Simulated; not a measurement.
Correlation energies from several functionals, in hartree. Species: Fr4+ [Hg] 6p3; Al2+ [Ne] 3s1; Pb2+ [Hg]; Li [He] 2s1. Calculated with a radial shooting solver on a logarithmic mesh with Libxc functionals: non-relativistic Kohn-Sham, PBE, spin-polarised, spherical densities, point nucleus. Every spin shell is full or empty, so the densities are truly spherical. Functionals are evaluated on that one density, not self-consistently.

\begin{tabular}{lrrrr}
functional & Fr4+ & Al2+ & Pb2+ & Li \\ \hline
PW92 & -8.8839 & -0.87709 & -8.4609 & -0.15072 \\
PZ & -8.8909 & -0.87394 & -8.4685 & -0.15009 \\
Wigner & -4.4537 & -0.54273 & -4.3463 & -0.10418 \\
PBE & -5.2247 & -0.39223 & -4.9801 & -0.051003 \\
PW91 & -5.6107 & -0.43426 & -5.3433 & -0.057132 \\
AM05 & -8.3879 & -0.79096 & -7.9778 & -0.13163 \\
revTPSS & -5.2604 & -0.40361 & -5.0190 & -0.052254 \\
B95 & -6.5364 & -0.46239 & -6.1951 & -0.054075 \\
\end{tabular}

Cost: 4 timed runs behind this took 0.08 to 0.29 s of wall time each, on one thread (processor not recorded).
